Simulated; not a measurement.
Valence configurations of Np+ (all share [Rn]). Method: Dirac Kohn-Sham, PBEsol, spin-unpolarised, spherical densities, point nucleus; open shells fill j = l - 1/2 first; computed with a radial shooting solver on a logarithmic mesh with Libxc functionals. Energies are relative to 5f4 6d1 7s1; eigenvalues in eV.

5f4 7s2: E (eV) -1.094; e(5f5/2) -11.931; e(7s1/2) -10.100
5f4.5 6d0.5 7s1: E (eV) -0.889; e(5f5/2) -8.933; e(6d3/2) -7.659; e(7s1/2) -9.103
5f4 6d1 7s1: E (eV) 0.000; e(5f5/2) -10.471; e(6d3/2) -8.176; e(7s1/2) -9.398
5f5 6d1: E (eV) 0.441; e(5f5/2) -6.330; e(6d3/2) -6.328
5f3.5 6d1 7s1.5: E (eV) 0.964; e(5f5/2) -12.844; e(6d3/2) -9.190; e(7s1/2) -10.029
5f4 6d0.5 7s1 7p0.5: E (eV) 1.139; e(5f5/2) -11.672; e(6d3/2) -9.023; e(7p1/2) -6.590; e(7s1/2) -10.036
5f3.5 6d1.5 7s1: E (eV) 1.420; e(5f5/2) -12.090; e(6d3/2) -8.695; e(7s1/2) -9.674
5f3 6d2 7s1: E (eV) 3.407; e(5f5/2) -13.776; e(6d3/2) -9.211; e(7s1/2) -9.932
5f2.5 6d2 7s1.5: E (eV) 5.812; e(5f5/2) -16.333; e(6d3/2) -10.254; e(7s1/2) -10.534
5f2 6d1 7s1 7p2: E (eV) 18.002; e(5f5/2) -22.588; e(6d3/2) -13.838; e(7p1/2) -8.603; e(7s1/2) -12.845

NIST lists [Rn] 5f4 6d1 7s1 as the ground configuration; this level of theory puts 5f4 7s2 lower, by 1.094 eV. The energies are those of spherical spin-averaged densities, not of single terms.

Timing: 10 timed runs behind this took 0.22 to 0.25 s of wall time each (median 0.23 s), on one thread (processor not recorded).
